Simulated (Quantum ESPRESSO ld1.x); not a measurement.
Pu58+, configuration [Kr]. All-electron calculation, scalar-relativistic Kohn-Sham, LDA (Slater exchange, VWN5 correlation), spin-polarised, spherical densities, point nucleus. Program: ld1.x of Quantum ESPRESSO 7.5.

Unscreened Slater integrals over Kohn-Sham orbitals (eV). They are taken over the spin-up orbitals. Empty in this configuration: 4d, 5s.

integral    value
F0(5s,5s)  51.127
F0(5s,4d)  60.253
G2(5s,4d)  7.0459
F0(5s,4p)  60.080
G1(5s,4p)  6.4345
F0(5s,4s)  60.737
G0(5s,4s)  4.7661
F0(4d,4d)  83.580
F2(4d,4d)  42.357
F4(4d,4d)  28.922
F0(4d,4p)  82.903
F2(4d,4p)  42.131
G1(4d,4p)  51.944
G3(4d,4p)  33.441
F0(4d,4s)  84.856
G2(4d,4s)  42.053
F0(4p,4p)  82.534
F2(4p,4p)  42.664
F0(4p,4s)  84.386
G1(4p,4s)  56.274
F0(4s,4s)  86.473

Timing: the calculation behind this took 0.77 s of wall time on one thread (processor not recorded).
